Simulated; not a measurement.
Reactions of C₆H₁₅GaOS (`CC(C)[O][Ga]([SH])[CH](C)C`).

Isolated molecules relaxed with PBE0-D4/def2-TZVP; ΔE leaves out vibrations. CBS: MP2 limit from def2 TZ/QZ plus the TZ coupled-cluster correction, frozen cores. This one scheme is used for every species, atoms too. DFT in def2-TZVPP. No spin–orbit coupling; open shells (•) take unrestricted orbitals. Spin–orbit coupling would lower the free atoms: a little for C, O, S; clearly for Ga. Elements past krypton have def2 core potentials. For Ga, Hf outer-core shells are correlated without core-valence functions, so the limit isn't a true one: a few kJ/mol of doubt a bond, and 10 to 20 or more in all where bonds break to atoms. Scalar relativity is left out up to krypton. Each species was taken in one conformer, which may not be the lowest.

| reaction | CCSD(T)/CBS(def2) (eV) |
| --- | --- |
| `CC(C)[O][Ga]([SH])[CH](C)C` → `C[CH](C)[Ga]([OH])[SH]` + `C=CC` | ? |
| `CC(C)[O][Ga]([SH])[CH](C)C` → 6 C• + Ga• + 15 H• + O• + S• | 95.12 |
| `CC(C)[O][Ga]([SH])[CH](C)C` + `[NH2][Hf]([F])([Cl])[Cl]` → `CC(C)[NH][Hf]([F])([Cl])[Cl]` + `C[CH](C)[Ga]([OH])[SH]` | -0.21 |
| `CC(C)[O][Ga]([SH])[CH](C)C` → `C[CH](C)[Ga][SH]`• + `CC(C)[O]`• | 4.34 |
| `CC(C)[O][Ga]([SH])[CH](C)C` + `CN[SiH2]Cl` → `CC(C)N(C)[SiH2]Cl` + `C[CH](C)[Ga]([OH])[SH]` | -0.21 |

(1) Fill in the missing values. (Best estimate.)

Largest T1 diagnostic: 0.017, for `CC(C)[O]`•.

Results:

(1) The calculation gave: `CC(C)[O][Ga]([SH])[CH](C)C` → `C[CH](C)[Ga]([OH])[SH]` + `C=CC`: +0.66 eV.

Wall-clock times of runs on species here (7 to 24 atoms): PBE0-D4/def2-TZVPP single point (9 runs), 1.2 to 9.5 s each on 2 to 4 threads, plus one NVIDIA H100 GPU for 5 of the runs; PBE0-D4/def2-TZVP vibrational analysis (6 runs), 38 s to 5.5 min each on 2 to 4 threads, plus one NVIDIA H100 GPU for 2 of the runs. They ran on AMD EPYC 7R13 or Intel Xeon Platinum 8259CL (where recorded). Some hosts and some GPUs were shared, and the program was a development build.
